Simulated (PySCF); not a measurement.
**Basis-set dependence of population analyses: `C=C1[SiH2]SBS1`**

C2H5BS2Si.
Geometry (PBE0-D3(BJ)/def2-SVP, Å), atoms numbered from 1 in this order:
```xyz
11
C2H5BS2Si angstrom
C      1.8766   -0.8201    0.0681
C      0.7253   -0.1338    0.0629
Si    -0.9754   -0.9239   -0.1209
S     -2.2923    0.7828   -0.2485
B     -1.0153    2.0173    0.0374
S      0.7183    1.6316    0.2483
H      2.8479   -0.3286    0.1877
H      1.8854   -1.9085   -0.0476
H     -1.3326   -1.7595    1.0622
H     -1.0716   -1.7645   -1.3488
H     -1.3280    3.1776    0.0910
```

PBE0 throughout (PySCF), one geometry, spherical d and f functions. Isolated species at its PBE0-D3(BJ)/def2-SVP geometry, gas phase. The first 7 of 10 kinds of atom are listed.

Mulliken charges (e):

```
        basis  functions      C1      C2     Si3      S4      B5      S6      H7
       STO-3G         47  -0.182  -0.255  +0.519  -0.036  -0.109  +0.147  +0.081
        6-31G         76  -0.299  -0.566  +0.654  -0.143  -0.264  +0.332  +0.190
     pcSseg-0         76  -0.299  -0.866  +0.791  -0.413  +0.043  +0.117  +0.248
       6-31G*        106  -0.379  -0.293  +0.476  -0.180  -0.149  +0.164  +0.198
      cc-pVDZ        121  +0.010  -0.350  +0.372  -0.175  +0.003  +0.058  +0.060
     def2-SVP        121  -0.037  -0.367  +0.517  -0.242  +0.033  +0.017  +0.070
  aug-cc-pVDZ        195  +0.801  -0.174  -0.373  -0.399  -0.494  +0.059  -0.378
6-311+G(2d,p)        216  -0.796  +0.506  +0.366  -0.188  +0.042  -0.162  +0.141
    def2-TZVP        234  -0.302  -0.016  +0.240  -0.185  -0.021  -0.047  +0.143
      cc-pVTZ        262  -0.247  -0.113  +0.291  -0.141  -0.065  +0.017  +0.127
     IGLO-III        287  -0.289  -0.227  +0.827  -0.364  +0.056  +0.139  +0.102
     pcSseg-2        307  -0.096  -0.219  +0.568  -0.214  +0.040  -0.013  +0.077
```

IAO charges (e):

```json
{"basis": "STO-3G", "functions": "47", "C1": "-0.273", "C2": "-0.374", "Si3": "+0.632", "S4": "-0.041", "B5": "-0.249", "S6": "+0.235", "H7": "+0.133"}
{"basis": "6-31G", "functions": "76", "C1": "-0.286", "C2": "-0.338", "Si3": "+0.541", "S4": "-0.111", "B5": "-0.236", "S6": "+0.168", "H7": "+0.167"}
{"basis": "pcSseg-0", "functions": "76", "C1": "-0.262", "C2": "-0.364", "Si3": "+0.543", "S4": "-0.123", "B5": "-0.228", "S6": "+0.171", "H7": "+0.163"}
{"basis": "6-31G*", "functions": "106", "C1": "-0.279", "C2": "-0.371", "Si3": "+0.670", "S4": "-0.137", "B5": "-0.220", "S6": "+0.183", "H7": "+0.158"}
{"basis": "cc-pVDZ", "functions": "121", "C1": "-0.290", "C2": "-0.361", "Si3": "+0.666", "S4": "-0.135", "B5": "-0.223", "S6": "+0.187", "H7": "+0.158"}
{"basis": "def2-SVP", "functions": "121", "C1": "-0.279", "C2": "-0.367", "Si3": "+0.679", "S4": "-0.134", "B5": "-0.223", "S6": "+0.192", "H7": "+0.154"}
{"basis": "aug-cc-pVDZ", "functions": "195", "C1": "-0.304", "C2": "-0.359", "Si3": "+0.671", "S4": "-0.140", "B5": "-0.219", "S6": "+0.184", "H7": "+0.161"}
{"basis": "6-311+G(2d,p)", "functions": "216", "C1": "-0.303", "C2": "-0.373", "Si3": "+0.699", "S4": "-0.139", "B5": "-0.227", "S6": "+0.195", "H7": "+0.161"}
{"basis": "def2-TZVP", "functions": "234", "C1": "-0.300", "C2": "-0.379", "Si3": "+0.709", "S4": "-0.141", "B5": "-0.227", "S6": "+0.199", "H7": "+0.161"}
{"basis": "cc-pVTZ", "functions": "262", "C1": "-0.301", "C2": "-0.372", "Si3": "+0.696", "S4": "-0.142", "B5": "-0.222", "S6": "+0.192", "H7": "+0.161"}
{"basis": "IGLO-III", "functions": "287", "C1": "-0.305", "C2": "-0.377", "Si3": "+0.704", "S4": "-0.137", "B5": "-0.232", "S6": "+0.201", "H7": "+0.161"}
{"basis": "pcSseg-2", "functions": "307", "C1": "-0.299", "C2": "-0.379", "Si3": "+0.703", "S4": "-0.140", "B5": "-0.227", "S6": "+0.197", "H7": "+0.161"}
```

Hirshfeld charges (e):

| basis | functions | C1 | C2 | Si3 | S4 | B5 | S6 | H7 |
| --- | --- | --- | --- | --- | --- | --- | --- | --- |
| STO-3G | 47 | -0.085 | -0.100 | +0.371 | -0.068 | +0.015 | +0.039 | +0.026 |
| 6-31G | 76 | -0.079 | -0.106 | +0.297 | -0.114 | +0.039 | -0.004 | +0.060 |
| pcSseg-0 | 76 | -0.083 | -0.109 | +0.320 | -0.105 | +0.025 | +0.013 | +0.055 |
| 6-31G* | 106 | -0.077 | -0.098 | +0.299 | -0.115 | +0.053 | -0.011 | +0.058 |
| cc-pVDZ | 121 | -0.089 | -0.099 | +0.311 | -0.092 | +0.035 | +0.014 | +0.052 |
| def2-SVP | 121 | -0.092 | -0.102 | +0.313 | -0.084 | +0.030 | +0.023 | +0.051 |
| aug-cc-pVDZ | 195 | -0.100 | -0.115 | +0.318 | -0.093 | +0.040 | +0.021 | +0.055 |
| 6-311+G(2d,p) | 216 | -0.096 | -0.117 | +0.319 | -0.093 | +0.039 | +0.020 | +0.054 |
| def2-TZVP | 234 | -0.095 | -0.110 | +0.313 | -0.092 | +0.040 | +0.018 | +0.054 |
| cc-pVTZ | 262 | -0.094 | -0.106 | +0.312 | -0.093 | +0.039 | +0.015 | +0.054 |
| IGLO-III | 287 | -0.103 | -0.112 | +0.311 | -0.081 | +0.034 | +0.030 | +0.052 |
| pcSseg-2 | 307 | -0.098 | -0.113 | +0.319 | -0.094 | +0.040 | +0.020 | +0.055 |

Question: Which scheme is steadiest as the basis changes?

Answer: Largest range over the bases for any column: Hirshfeld 0.07 e, IAO 0.17 e, Mulliken 1.60 e. Hirshfeld charges move least and Mulliken charges most, counted in e. Without the minimal STO-3G basis the ranges are Hirshfeld 0.04, IAO 0.17, Mulliken 1.60 e.

Question: How much do the charges still move between the two largest bases, IGLO-III and pcSseg-2?

Answer: At most, over all atoms: Mulliken 0.259 e, IAO 0.006 e, Hirshfeld 0.013 e.

Question: What do the same runs give for the total energy, the frontier levels and the dipole moment?

Answer: 
```tsv
basis	energy (Eh)	HOMO (eV)	LUMO (eV)	μ (D)
STO-3G	-1176.1302	-3.90	2.59	1.87
6-31G	-1189.3069	-6.97	-1.12	2.70
pcSseg-0	-1187.9659	-7.27	-1.44	2.79
6-31G*	-1189.4203	-6.88	-1.11	2.27
cc-pVDZ	-1189.4890	-6.89	-1.21	1.97
def2-SVP	-1189.0668	-6.94	-1.28	2.07
aug-cc-pVDZ	-1189.4993	-6.97	-1.40	1.94
6-311+G(2d,p)	-1189.5394	-6.97	-1.43	1.93
def2-TZVP	-1189.5527	-6.97	-1.40	1.90
cc-pVTZ	-1189.5612	-6.96	-1.36	1.92
IGLO-III	-1189.5485	-6.93	-1.39	1.85
pcSseg-2	-1189.5723	-7.00	-1.44	2.00
```

The dipole is fixed by the density alone, so its range of 0.94 D shows that the density itself changes with the basis, not only its division among atoms.

Run times: 12 timed runs behind this (inputs of 11 atoms) took 3.8 to 53 s of wall time each (median 18 s), on one thread of Arm Neoverse V1. For example: PBE0/STO-3G NMR shielding, 3.8 s; PBE0/6-31G NMR shielding, 7.2 s; PBE0/6-31G* NMR shielding, 11 s; PBE0/6-311+G(2d,p) NMR shielding, 28 s; PBE0/cc-pVTZ NMR shielding, 39 s; PBE0/pcSseg-2 NMR shielding, 53 s. This isn't a like-for-like benchmark. The hosts were shared with other jobs, which can slow a run.
